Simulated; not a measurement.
Results of a calculation; reference values are marked as such.
The phosphorus ion P3+, 12 electrons, occupied as [He] 2s2 2p5 3s2 4s1 (not the ground configuration).

Code: a radial shooting solver on a logarithmic mesh with Libxc functionals. Model: scalar-relativistic Kohn-Sham, BLYP, spin-unpolarised, spherical densities, finite nucleus; Fermi nuclear charge, rms radius 3.1889 fm.

Energy parts (hartree):
| part | energy |
|---|---|
| total | -334.09635 |
| kinetic | 335.26805 |
| electron-nucleus | -770.69613 |
| Hartree | 122.33249 |
| exchange-correlation | -21.00075 |

Orbitals (lengths in bohr, moments of r in powers of bohr):
[
 {"orbital": "1s", "occ.": "2", "eigenvalue (hartree)": "-79.69599", "<r^4>": "0.0005376"},
 {"orbital": "2s", "occ.": "2", "eigenvalue (hartree)": "-8.89206", "<r^4>": "0.1655"},
 {"orbital": "2p", "occ.": "5", "eigenvalue (hartree)": "-7.14447", "<r^4>": "0.1518"},
 {"orbital": "3s", "occ.": "2", "eigenvalue (hartree)": "-2.02950", "<r^4>": "11.12"},
 {"orbital": "3p", "occ.": "0", "eigenvalue (hartree)": "-1.62167", "<r^4>": "15.63"},
 {"orbital": "3d", "occ.": "0", "eigenvalue (hartree)": "-1.06174", "<r^4>": "28.57"},
 {"orbital": "4s", "occ.": "1", "eigenvalue (hartree)": "-0.78274", "<r^4>": "245.9"}
]

The highest occupied level is 4s at -21.300 eV. The configuration is held as typed, so some empty levels lie below it. The electron density at the nucleus is 2420 e/bohr^3 (large components only). Summed over all electrons, <r^2> = 20.56 bohr^2, which gives a Langevin (diamagnetic) susceptibility term of -16.3 x 10^-6 cm^3/mol.

Time and hardware: the run behind this took 0.08 s of wall time on one thread (processor not recorded).
